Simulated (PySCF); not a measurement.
H₄Al₂F₄N₂, singlet, at a GFN2-xTB geometry (such geometries of metal compounds can be far from the true shape); TPSS/3-21G (PySCF).

Here is a job for PySCF.
```python
from pyscf import gto, scf, dft

mol = gto.Mole()
mol.atom = '''
    Al    1.33960302   -0.03754370   -0.02290209
    Al   -1.33960302    0.03754370    0.02290209
    N     0.03897850    1.40301869   -0.02003304
    H     0.04165688    2.00172129   -0.84482882
    H     0.07019173    2.02423356    0.78734413
    F     2.12685349   -0.03881342    1.41993496
    F     2.07594863   -0.07897428   -1.49178681
    N    -0.03897850   -1.40301869    0.02003304
    H    -0.07019173   -2.02423356   -0.78734413
    H    -0.04165688   -2.00172129    0.84482882
    F    -2.07594863    0.07897428    1.49178681
    F    -2.12685349    0.03881342   -1.41993496
'''
mol.basis = '3-21g'
mol.verbose = 5
mol.build()

mf = dft.RKS(mol)
mf.xc = 'tpss'
mf.grids.radi_method = dft.radi.mura_knowles
mf.kernel()
```

What the program printed (banner, timings and long lists left out):

```
PySCF version 2.14.0

[INPUT] verbose = 5
[INPUT] max_memory = 4000
[INPUT] num. atoms = 12
[INPUT] num. electrons = 80
[INPUT] charge = 0
[INPUT] spin (= nelec alpha-beta = 2S) = 0
[INPUT] symmetry False subgroup None
[INPUT] Mole.unit = angstrom
[INPUT] Symbol           X                Y                Z      unit          X                Y                Z       unit  Magmom
[...]
[INPUT] ---------------- BASIS SET ----------------
[INPUT] l, kappa, [nprim/nctr], expnt,             c_1 c_2 ...
[INPUT] N
[...]
                                36.4851           0.352955
                                7.81449           0.706513
[...]
                                1.14915           1.22442
[...]
                                1.14915           0.858953
[...]
[INPUT] H
[...]
                                0.824547          0.904691
[...]
[INPUT] Al
[...]
                                116.952           0.389061
                                25.3326           0.669468
[...]
                                6.63314           0.146245
                                1.72675           0.92373
[...]
                                0.202506          1.18412
[...]
                                6.63314           0.461174
                                1.72675           0.605535
[...]
                                0.202506          0.97266
[...]
[INPUT] F
[...]
                                62.2446           0.349308
                                13.434            0.709632
[...]
                                2.08617           1.22314
[...]
                                2.08617           0.852321
[...]
nuclear repulsion = 581.328293676154
number of shells = 52
number of NR pGTOs = 156
number of NR cGTOs = 88
basis = 3-21g
ecp = {}

******** <class 'pyscf.dft.rks.RKS'> ********
method = RKS
initial guess = minao
damping factor = 0
level_shift factor = 0
DIIS = <class 'pyscf.scf.diis.CDIIS'>
diis_start_cycle = 1
diis_space = 8
diis_damp = 0
SCF conv_tol = 1e-09
SCF conv_tol_grad = None
SCF max_cycles = 50
direct_scf = True
direct_scf_tol = 1e-13
XC library pyscf.dft.libxc version 7.1.2
    S. Lehtola, C. Steigemann, M. J. T. Oliveira, and M. A. L. Marques,  SoftwareX 7, 1–5 (2018)
XC functionals = tpss
    J. Tao, J. P. Perdew, V. N. Staroverov, and G. E. Scuseria,  Phys. Rev. Lett. 91, 146401 (2003)
    J. P. Perdew, J. Tao, V. N. Staroverov, and G. E. Scuseria,  J. Chem. Phys. 120, 6898 (2004)
[...]
  3.02159106e-01  3.25844151e-01  3.63494777e-01  3.69400325e-01
  8.32275156e-01  9.43930332e-01  1.00601206e+00  1.00765532e+00
  1.13991371e+00  1.15170493e+00  1.17086344e+00  1.18263172e+00
  1.25294570e+00  1.29136989e+00  1.76612985e+00  1.78144842e+00
  1.78413277e+00  1.80170450e+00  1.88671281e+00  1.90301909e+00
  1.96047331e+00  1.97570431e+00  2.01492102e+00  2.04504885e+00
  2.05473586e+00  2.05925777e+00  2.24342045e+00  2.42256118e+00
  3.32273408e+00  3.32385549e+00  3.37589448e+00  3.40876412e+00]
nelec by numeric integration = 79.99997532955169
E1 = -2537.8245748697277  E2 = 965.2337809512912  Ecoul = 1060.0308746462904  Exc = -94.79709369499909
cycle= 8 E= -991.262500242282  delta_E= -8.79e-10  |g|= 1.12e-05  |ddm|= 7.15e-05
[...]
  mo_energy =
[-5.52736900e+01 -5.52736548e+01 -2.42429388e+01 -2.42428184e+01
 -2.42427300e+01 -2.42426470e+01 -1.40837709e+01 -1.40834578e+01
 -3.99436590e+00 -3.99427840e+00 -2.55956412e+00 -2.55940620e+00
 -2.55836245e+00 -2.55825321e+00 -2.55766835e+00 -2.55763553e+00
 -1.05094142e+00 -1.05027293e+00 -1.04258819e+00 -1.04250921e+00
 -8.49853969e-01 -8.35630044e-01 -4.93829699e-01 -4.93554866e-01
 -4.84792967e-01 -4.02872969e-01 -3.90345093e-01 -3.68211506e-01
 -3.60221633e-01 -3.48486147e-01 -3.46277434e-01 -3.37239452e-01
 -3.19422941e-01 -3.18446622e-01 -3.00460502e-01 -3.00199745e-01
 -2.98113144e-01 -2.95681314e-01 -2.95679296e-01 -2.84228667e-01
 -1.68195909e-02  3.24374566e-02  4.05649759e-02  5.88350566e-02
  6.84283740e-02  9.90424355e-02  1.00964066e-01  1.23197892e-01
  1.33309718e-01  1.48792623e-01  1.90028895e-01  1.93422126e-01
  2.64715563e-01  2.70812241e-01  2.80137929e-01  2.93784829e-01
  3.02159180e-01  3.25844172e-01  3.63494944e-01  3.69400636e-01
  8.32274940e-01  9.43929901e-01  1.00601173e+00  1.00765489e+00
  1.13991344e+00  1.15170449e+00  1.17086317e+00  1.18263132e+00
  1.25294536e+00  1.29136982e+00  1.76613062e+00  1.78144918e+00
  1.78413350e+00  1.80170523e+00  1.88671339e+00  1.90301964e+00
  1.96047402e+00  1.97570507e+00  2.01492179e+00  2.04504962e+00
  2.05473665e+00  2.05925852e+00  2.24342023e+00  2.42256116e+00
  3.32273478e+00  3.32385623e+00  3.37589529e+00  3.40876489e+00]
nelec by numeric integration = 79.99997532969095
E1 = -2537.82454724739  E2 = 965.2337533290023  Ecoul = 1060.0308422677415  Exc = -94.79708893873917
Extra cycle  E= -991.262500242234  delta_E= 4.89e-11  |g|= 2.14e-05  |ddm|= 2.72e-05
converged SCF energy = -991.262500242234
```
